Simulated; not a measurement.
One change: `C=C[O][InH2]` becomes `C=COBO`.

PBE0-D4/def2-TZVP geometries, multiplicity 1. Each molecule was computed in one conformer, which needn't be the lowest.

Elements past krypton have def2 core potentials.

| property | `C=C[O][InH2]` |
| --- | --- |
| HOMO–LUMO gap (PBE/def2-TZVPP) / eV | 2.68 |
| zero-point energy (PBE0-D4/def2-TZVP) / kJ/mol | 152.0 |
| size of the dipole moment (B3LYP/def2-TZVPP) / D | 2.18 |
| HOMO–LUMO gap (ωB97M-V/def2-TZVPP) / eV | 8.15 |
| HOMO energy (PBE0/def2-TZVPP) / eV | -6.27 |
| HOMO energy (PBE/def2-TZVPP) / eV | -5.19 |

**Question.** Give the same properties after the change, and the shifts. (Best estimate.)

**Answer.** The calculation gave: 
```csv
property,`C=COBO`,shift
HOMO–LUMO gap (PBE/def2-TZVPP) / eV,5.24,2.56
zero-point energy (PBE0-D4/def2-TZVP) / kJ/mol,198.7,46.7
size of the dipole moment (B3LYP/def2-TZVPP) / D,1.70,-0.48
HOMO–LUMO gap (ωB97M-V/def2-TZVPP) / eV,11.66,3.51
HOMO energy (PBE0/def2-TZVPP) / eV,-7.26,-0.99
HOMO energy (PBE/def2-TZVPP) / eV,-6.08,-0.89
```

With PBE0 the HOMO falls by 0.99 eV and the LUMO rises by 2.00 eV, so the gap widens by about 2.99 eV. PBE moves the HOMO by -0.89 eV and ωB97M-V by -1.05 eV. The zero-point energy changes by 46.7 kJ/mol with +3 modes. Dipoles are sizes alone; their direction can turn.

B3LYP here is the variant with VWN-RPA as its local correlation; programs differ in this.

Positive LUMOs are unbound, so they and the gaps depend on the basis.

Wall times of runs on species here (9 to 10 atoms): PBE0-D4/def2-TZVPP single point (2 runs), 2.7 to 3.2 s each on 2 threads; PBE0-D4/def2-TZVP vibrational analysis (2 runs), 62 s to 2.6 min each on 2 threads, plus one NVIDIA H100 GPU for one of the runs. They ran on AMD EPYC 7R13 or Arm Neoverse V2. The hosts and some GPUs were shared, and the program was a development build.
